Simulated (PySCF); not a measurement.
PySCF 2.14 output of a UHF calculation on a single atom or ion in aug-cc-pVTZ-X2C, with scalar relativity by spin-free X2C-1e:

```
SCF conv_tol = 1e-09
number electrons alpha = 45  beta = 43
cycle= 1 E= -24971.6006726486  delta_E= -0.00141  |g|= 0.0109  |ddm|= 0.0405
cycle= 2 E= -24971.6008092818  delta_E= -0.000137  |g|= 0.00407  |ddm|= 0.021
cycle= 3 E= -24971.6008349836  delta_E= -2.57e-05  |g|= 0.000616  |ddm|= 0.0196
cycle= 4 E= -24971.6008362651  delta_E= -1.28e-06  |g|= 0.000176  |ddm|= 0.00703
cycle= 5 E= -24971.6008363879  delta_E= -1.23e-07  |g|= 4.85e-05  |ddm|= 0.00218
cycle= 6 E= -24971.6008363998  delta_E= -1.19e-08  |g|= 6.24e-06  |ddm|= 0.000719
cycle= 7 E= -24971.6008364001  delta_E= -2.44e-10  |g|= 7.78e-07  |ddm|= 7.88e-05
converged SCF energy = -24971.6008364001  <S^2> = 2.0059163  2S+1 = 3.0039416
```

The run itself started from symmetry-adapted Hartree-Fock orbitals and held the occupation by maximum overlap, so the iterations belong to that start.

**Question.** Which element, charge and spin multiplicity is this?

**Answer.** Ra (radium, neutral), multiplicity 3; the state was [Rn] 6d2, high-spin 3F determinant (an excited configuration).

Spin-orbit coupling, absent here, splits the open shell strongly.
